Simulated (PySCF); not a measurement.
Spectra and structures to be paired. Level of theory: TDDFT CAM-B3LYP/def2-SVPD, vertical, gas phase, core orbitals frozen in the response (PySCF). Geometries: PBE0-D3(BJ)/def2-SVP; one conformer of each isolated species. Triplets are in the Tamm–Dancoff approximation. Atoms past krypton carry core potentials; spin–orbit coupling is left out.

A. `ClB(Cl)C1=CC=CBC=C1`
B. `C#CB(O)OC`
C. `C#CCB(O)O`
D. `C#CC(=C=CC)C#C`
E. `[CH3][Ag]<-[C-]#[O+]`

Lowest singlet levels (six at most, fewer where fewer were computed) with oscillator strengths:

1. 6.55 eV (f 0.000); 6.81 eV (f 0.005 summed over 2 states); 7.17 eV (f 0.018); 7.28 eV (f 0.020); 8.26 eV (f 0.057); 8.30 eV (f 0.012); T1 5.40 eV
2. 4.99 eV (f 0.000); 5.25 eV (f 0.397); 5.35 eV (f 0.000); 5.69 eV (f 0.000); 5.75 eV (f 0.000); 5.94 eV (f 0.000)
3. 5.63 eV (f 0.000); 6.23 eV (f 0.029); 6.69 eV (f 0.000); 7.75 eV (f 0.080); 7.90 eV (f 0.029); 7.93 eV (f 0.007); T1 4.79 eV
4. 4.16 eV (f 0.217); 4.59 eV (f 0.026); 4.88 eV (f 0.000); 5.03 eV (f 0.001); 5.57 eV (f 0.000); 5.60 eV (f 0.646); T1 2.53 eV
5. 3.56 eV (f 0.051 summed over 2 states); 5.89 eV (f 0.047); 5.93 eV (f 0.000); 5.99 eV (f 0.002 summed over 2 states); 6.01 eV (f 0.001 summed over 2 states); 6.07 eV (f 0.001 summed over 2 states); T1 3.32 eV

Task: Which spectrum belongs to which structure?

Result: 1 = C, 2 = D, 3 = B, 4 = A, 5 = E.
- A: S1 at 4.16 eV, HOMO→LUMO (91%); Löwdin shares by element: HOMO carbon 62% or more (atoms not listed hold the other 38%); LUMO carbon 44% or more, boron 15% or more (atoms not listed hold the other 41%); HOMO -8.67 and LUMO -2.03 eV; point group Cs, 2 of its 6 listed states under f = 0.0005.
- B: S1 at 5.63 eV, HOMO→LUMO (96%); Löwdin shares by element: HOMO carbon 87% or more, hydrogen 4% or more; LUMO carbon 54% or more, boron 20%, oxygen 10% or more (atoms not listed hold the other 17%); HOMO -9.66 and LUMO 0.57 eV.
- C: S1 at 6.55 eV, HOMO→LUMO+3 (51%), HOMO-1→LUMO+2 (21%), HOMO-1→LUMO+6 (9%); Löwdin shares by element: HOMO carbon 83%, boron 5%; LUMO boron 51%, oxygen 20%, hydrogen 7% or more (atoms not listed hold the other 22%); HOMO -9.26 and LUMO 0.60 eV.
- D: S1 at 4.99 eV, HOMO-1→LUMO (83%), HOMO-3→LUMO (10%); Löwdin shares by element: HOMO carbon 66% or more (atoms not listed hold the other 34%); LUMO carbon 61% or more (atoms not listed hold the other 39%); HOMO -8.00 and LUMO -0.23 eV; point group Cs, 5 of its 6 listed states under f = 0.0005.
- E: S1 at 3.56 eV, HOMO→LUMO/LUMO+1 (98%); for S1 the Löwdin share of silver is 32% in HOMO and 24% in LUMO; HOMO -7.62 and LUMO -1.14 eV; point group C3v, 3 of its 10 listed states under f = 0.0005.

A slash joins orbitals within 0.01 eV of each other, whose weights are summed (≥ marks a lower bound).

Timing: 5 timed runs behind this (TDDFT CAM-B3LYP/def2-SVPD; inputs of 7 to 16 atoms) needed 27 s to 3.2 min of wall time each (median 98 s), on one thread of AMD EPYC 9R45 (where recorded). Some hosts were shared with other jobs, which can slow a run.
